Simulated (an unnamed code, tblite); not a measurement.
Two members of one family (XC4), computed with the unnamed code in the gas phase; def2 core potentials for Y, no spin–orbit coupling. The two geometries come from different levels. HOMO and LUMO are taken over both spins. The structures are stationary points that may keep the symmetry of their start. Remarks come from the PBE and PBE0 runs and from stability tests at other levels; not every state was tested.

First: MgC4⁺ (doublet, charge 1, PBE0-D4/def2-SVP geometry).

| atom | x (Å) | y (Å) | z (Å) |
| --- | --- | --- | --- |
| Mg1 | 2.821 | 0.902 | 0.850 |
| C2 | -2.451 | -0.782 | -0.738 |
| C3 | 1.046 | 0.333 | 0.315 |
| C4 | -0.083 | -0.028 | -0.025 |
| C5 | -1.333 | -0.426 | -0.402 |

| level | HOMO (eV) | LUMO (eV) | gap (eV) |
| --- | --- | --- | --- |
| PBE-D4/def2-TZVP | -10.21 | -9.76 | 0.46 |
| r2SCAN-D4/def2-TZVP | -10.20 | -8.87 | 1.33 |
| PBE0-D4/def2-SVP | -11.13 | -8.97 | 2.15 |
| r2SCAN0-D4/def2-TZVP | -11.16 | -8.39 | 2.77 |
| LC-ωPBE/def2-TZVP | -13.60 | -7.01 | 6.59 |

The relaxed quartet lies at 0.87 eV (RPA@PBE/def2-TZVP) to 1.39 eV (LC-ωPBE/def2-TZVP) from the doublet. Remarks: spin-contaminated (⟨S²⟩ up to 0.84).

Second: YC4⁺ (singlet, charge 1, B3LYP-D4/def2-SVP geometry).

```xyz
5

Y    -0.885    0.763   -0.926
C     0.466   -0.918    0.031
C    -0.040    1.300    1.077
C     0.444    0.135    0.920
C     0.016   -1.279   -1.102
```

**Question.** Estimate how these quantities change from the first to the second (second minus first).

**Answer.** 
```json
{"level": "PBE-D4/def2-TZVP", "Δ HOMO (eV)": "-1.42", "Δ LUMO (eV)": "1.19", "Δ gap (eV)": "2.60"}
{"level": "r2SCAN-D4/def2-TZVP", "Δ HOMO (eV)": "-1.58", "Δ LUMO (eV)": "0.66", "Δ gap (eV)": "2.23"}
{"level": "PBE0-D4/def2-SVP", "Δ HOMO (eV)": "-1.55", "Δ LUMO (eV)": "1.18", "Δ gap (eV)": "2.73"}
{"level": "r2SCAN0-D4/def2-TZVP", "Δ HOMO (eV)": "-1.57", "Δ LUMO (eV)": "0.98", "Δ gap (eV)": "2.55"}
{"level": "LC-ωPBE/def2-TZVP", "Δ HOMO (eV)": "-1.43", "Δ LUMO (eV)": "1.29", "Δ gap (eV)": "2.72"}
```

Metal–donor distances: 4 × C 2.24 to 2.36 Å. Remarks: restricted SCF unstable in HF.

Cost (inputs of 5 atoms; wall time, on Arm Neoverse V1 or Intel Xeon Platinum 8259CL): PBE0-D4/def2-SVP single point in the unnamed code (2 runs), 1.1 to 1.2 s each on 4 threads; r2SCAN0-D4/def2-TZVP single point in the unnamed code (3 runs), 3.5 to 36 s each on 4 threads; PBE-D4/def2-TZVP single point in the unnamed code (4 runs), 2.4 to 12 s each on 4 threads; r2SCAN-D4/def2-TZVP single point in the unnamed code (4 runs), 3.6 to 38 s each on 4 threads. The times give a sense of scale, and aren't a controlled comparison. The hosts were shared, and the unnamed code was a development build.
